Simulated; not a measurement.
Species: Ds. Configuration: [Rn] 5f14 6d9 7s1 (a chosen configuration; the ground configuration is not known). Calculated with a radial shooting solver on a logarithmic mesh with Libxc functionals: scalar-relativistic Kohn-Sham, PW91, spin-polarised, spherical densities, point nucleus; open shells are filled with parallel spins first (spin-orbit coupling, left out, can overturn this in heavy ions). Some entries of the table are withheld. Estimate them.

orbital,occ.,eigenvalue (hartree),r(max) (bohr)
1s up,1,-6770.871,0.005465
1s down,1,-6770.871,0.005465
2s up,1,-1366.262,0.03530
2s down,1,-1366.261,0.03530
2p up,3,-1032.059,0.03265
2p down,3,-1032.058,0.03265
3s up,1,-363.8488,0.1021
3s down,1,-363.8481,0.1021
3p up,3,-274.6463,0.1106
3p down,3,-274.6457,0.1106
3d up,5,-219.9296,0.09152
3d down,5,-219.9286,0.09152
4s up,1,-102.6045,0.2265
4s down,1,-102.6033,0.2265
4p up,3,-73.80344,0.2531
4p down,3,-73.80224,0.2531
4d up,5,-52.97371,0.2558
4d down,5,-52.97233,0.2558
4f up,7,-33.33487,0.2160
4f down,7,-33.33356,0.2160
5s up,1,-25.92754,0.4528
5s down,1,-25.92494,0.4528
5p up,3,-16.42828,0.5187
5p down,3,-16.42582,0.5187
5d up,5,-8.92227,0.5715
5d down,5,-8.91955,0.5715
6s up,1,-4.39390,0.9071
6s down,1,-4.38482,0.9068
5f up,7,-2.04596,(1)
5f down,7,-2.04110,(2)
6p up,3,(3),1.110
6p down,3,(4),1.108
7s up,1,(5),2.208
7s down,0,(6),2.209
6d up,5,-0.22548,1.499
6d down,4,-0.19229,1.489

Answer. 
(1) 5f up r(max) (bohr): 0.6397
(2) 5f down r(max) (bohr): 0.6396
(3) 6p up eigenvalue (hartree): -1.94391
(4) 6p down eigenvalue (hartree): -1.92567
(5) 7s up eigenvalue (hartree): -0.31664
(6) 7s down eigenvalue (hartree): -0.27922

Timing: the run behind this needed 0.43 s of wall time on one thread (processor not recorded).
